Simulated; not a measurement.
Task: All-electron calculation, scalar-relativistic Kohn-Sham, LDA (Slater exchange, VWN5 correlation), spin-polarised, spherical densities, finite nucleus; open shells are filled with parallel spins first (spin-orbit coupling, left out, can overturn this in heavy ions); Fermi nuclear charge, rms radius of each element as measured or else 0.836 A^(1/3) + 0.57 fm. Program: a radial shooting solver on a logarithmic mesh with Libxc functionals. Response by self-consistent Sternheimer equations with the Hartree and adiabatic LDA kernel, the relativistic mass of each level held fixed and spin-orbit coupling left out. For heavy and open-shell atoms this level of theory can miss by tens of per cent. Rank Se2+, V3+, O, Pm, Rf, Es+, Nd2+ (NIST ground configurations) by static dipole polarisability, largest first.

Result: Pm 181.3, Rf 101.2, Es+ 47.01, Nd2+ 12.91, Se2+ 9.092, O 5.995, V3+ 2.304 bohr^3.

Timing: 7 timed runs behind this took 0.25 to 2.2 s of wall time each (median 1.2 s), on one thread (processor not recorded).
